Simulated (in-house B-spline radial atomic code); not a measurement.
The outermost shell (largest non-relativistic mean radius) with and without relativity; Dirac values are averaged over j. Computed with an all-electron radial atomic-structure program (B-spline basis): non-relativistic Hartree-Fock and Dirac-Hartree-Fock, averages of the configuration (point nuclei without relativity, finite nuclei with it).

```csv
ion,configuration,outermost shell,radius non-relativistic (bohr),radius Dirac (bohr),radius change (%),level non-relativistic (eV),level Dirac (eV),spin-orbit splitting (eV)
V+,[Ar] 3d4,3d,1.4884,1.4976,0.615,-14.796,-14.687,0.053819
Nb+,[Kr] 4d4,4d,2.0079,2.0354,1.3711,-13.749,-13.502,0.14774
Ta+,[Xe] 4f14 5d3 6s1,6s,3.5421,3.229,-8.8381,-12.259,-13.698,-
Db+,[Rn] 5f14 6d2 7s2,7s,3.6822,3.0106,-18.24,-12.017,-15.317,-
```

Timing: 8 timed runs behind this took 0.05 to 2.3 s of wall time each (median 0.76 s), on one thread (processor not recorded).
